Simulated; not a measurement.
Reactions of AlH$_{9}$Si$_{3}$ (`[AlH2][SiH]([SiH3])[SiH3]`).

Calculated with an electronic-structure code (gas phase, PBE0-D4/def2-TZVP geometries, no zero-point term in ΔE). CCSD(T)/CBS adds triple-zeta CCSD(T) − MP2 to the extrapolated MP2 energy (def2 sets, frozen cores). This one scheme is used for every species. Double bonds are as drawn, so ΔE can hold a change between cis and trans. For Br, Mg outer-core shells are correlated without core-valence functions, which leaves a few kJ/mol of doubt a bond. Scalar relativity is left out up to krypton. Each species was taken in one conformer, which may not be the lowest. Close contacts that the SMILES don't draw, and that count in the energies: S···Al 2.54 Å in `[AlH2][O]CS`.

Q: Order these by ΔE at CCSD(T)/CBS, lowest first. (Best estimate.)
A. `[AlH2][SiH]([SiH3])[SiH3]` + `C[NH][AlH2]` → `C[SiH]([SiH3])[SiH3]` + `[AlH2][NH][AlH2]`
B. `[AlH2][SiH]([SiH3])[SiH3]` + `OCS` → `[AlH2][O]CS` + `[SiH3][SiH2][SiH3]`
C. `[AlH2][SiH]([SiH3])[SiH3]` + `NB1OCO1` → `N[SiH]([AlH2])[SiH3]` + `[SiH3]B1OCO1`
D. `[AlH2][SiH]([SiH3])[SiH3]` + `[OH][Mg][OH]` → `[OH][Mg][O][SiH3]` + `[AlH2][SiH2][SiH3]`
E. `[AlH2][SiH]([SiH3])[SiH3]` + `F/C=C1/C[SiH2]1` → `[AlH2]/[CH]=C1/C[SiH2]1` + `F[SiH]([SiH3])[SiH3]`
F. `[AlH2][SiH]([SiH3])[SiH3]` + `C/C(Br)=C\F` → `F[SiH]([SiH3])[SiH3]` + `C/C(Br)=[CH]\[AlH2]`
G. `[AlH2][SiH]([SiH3])[SiH3]` + CH₃OH → `CO[SiH3]` + `[AlH2][SiH2][SiH3]`
H. `[AlH2][SiH]([SiH3])[SiH3]` + `NCN` → `NC[NH][AlH2]` + `[SiH3][SiH2][SiH3]`

A: F (-46.1 kcal/mol), E (-41.0 kcal/mol), A (-37.6 kcal/mol), B (-34.1 kcal/mol), D (-25.3 kcal/mol), H (-18.6 kcal/mol), G (-16.3 kcal/mol), C (+26.1 kcal/mol).

Largest T1 diagnostic: 0.015, for `[SiH3]B1OCO1`.

Wall-clock times of runs on species here (5 to 14 atoms): PBE0-D4/def2-TZVP relaxation (22 runs), 6 to 54 s each; PBE0-D4/def2-TZVP vibrational analysis (16 runs), 14 s to 3.9 min each. They ran on 2 to 4 threads of various AMD EPYC, Arm Neoverse and Intel Xeon processors (where recorded). Some hosts were shared, and the program was a development build.
